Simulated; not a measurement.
All-electron atom: Zr III in [Kr] 4d2.

All-electron calculation, scalar-relativistic Kohn-Sham, B86b exchange with PBE correlation, spin-polarised, spherical densities, finite nucleus; open shells are filled with parallel spins first (spin-orbit coupling, left out, can overturn this in heavy ions); Fermi nuclear charge, rms radius 4.2694 fm. Program: a radial shooting solver on a logarithmic mesh with Libxc functionals.

Energy parts (hartree):
| part | energy |
|---|---|
| total | -3598.30535 |
| kinetic | 3699.80326 |
| electron-nucleus | -8643.42839 |
| Hartree | 1459.45410 |
| exchange-correlation | -114.13433 |

Orbitals (lengths in bohr, moments of r in powers of bohr; r(max) is where P^2 peaks; r(90%) holds 90 % of the orbital's charge):
| orbital | occ. | eigenvalue (hartree) | <1/r> | r(90%) | r(max) | <r> |
|---|---|---|---|---|---|---|
| 1s down | 1 | -655.6802 | 41.26 | 0.0664 | 0.02414 | 0.03706 |
| 1s up | 1 | -655.6798 | 41.26 | 0.0664 | 0.02414 | 0.03706 |
| 2s up | 1 | -91.31141 | 9.250 | 0.251 | 0.1370 | 0.1626 |
| 2s down | 1 | -91.30526 | 9.251 | 0.251 | 0.1369 | 0.1626 |
| 2p up | 3 | -81.48403 | 9.013 | 0.231 | 0.1095 | 0.1417 |
| 2p down | 3 | -81.47959 | 9.014 | 0.231 | 0.1095 | 0.1417 |
| 3s up | 1 | -15.41196 | 3.140 | 0.678 | 0.4082 | 0.4584 |
| 3s down | 1 | -15.40877 | 3.140 | 0.678 | 0.4082 | 0.4584 |
| 3p up | 3 | -12.21010 | 2.981 | 0.700 | 0.4022 | 0.4621 |
| 3p down | 3 | -12.20657 | 2.981 | 0.700 | 0.4023 | 0.4621 |
| 3d up | 5 | -6.95597 | 2.740 | 0.728 | 0.3474 | 0.4525 |
| 3d down | 5 | -6.95037 | 2.740 | 0.728 | 0.3475 | 0.4524 |
| 4s up | 1 | -2.55276 | 1.112 | 1.77 | 1.080 | 1.215 |
| 4s down | 1 | -2.51161 | 1.120 | 1.76 | 1.076 | 1.209 |
| 4p up | 3 | -1.74497 | 0.9751 | 2.03 | 1.183 | 1.367 |
| 4p down | 3 | -1.69661 | 0.9832 | 2.02 | 1.176 | 1.359 |
| 4d up | 2 | -0.65997 | 0.6584 | 3.14 | 1.568 | 1.998 |
| 5s up | 0 | -0.60553 | 0.4095 | 4.55 | 2.838 | 3.158 |
| 4d down | 0 | -0.60174 | 0.6608 | 3.15 | 1.551 | 1.999 |
| 5p up | 0 | -0.44051 | 0.3402 | 5.46 | 3.397 | 3.779 |

The highest occupied level is 4d up at -17.959 eV. The density falls to 0.001 e/bohr^3 at r = 3.63 bohr. The electron density at the nucleus is 7.612e+04 e/bohr^3 (large components only). Summed over all electrons, <r^2> = 30.24 bohr^2, which gives a Langevin (diamagnetic) susceptibility term of -24 x 10^-6 cm^3/mol. For comparison, the ionisation energy in NIST's Atomic Spectra Database is 23.170 eV (semi-empirical). In exact Kohn-Sham theory the highest level is minus the ionisation energy, but local and semilocal functionals leave it too shallow, through self-interaction and a potential that decays too fast; potentials with the right tail come closer. The spin density at the nucleus is -1.720 e/bohr^3 (1s 0.002, 2s -0.295, 3s 0.204, 4s -1.631).

Timing: the calculation behind this took 0.23 s of wall time on one thread (processor not recorded).
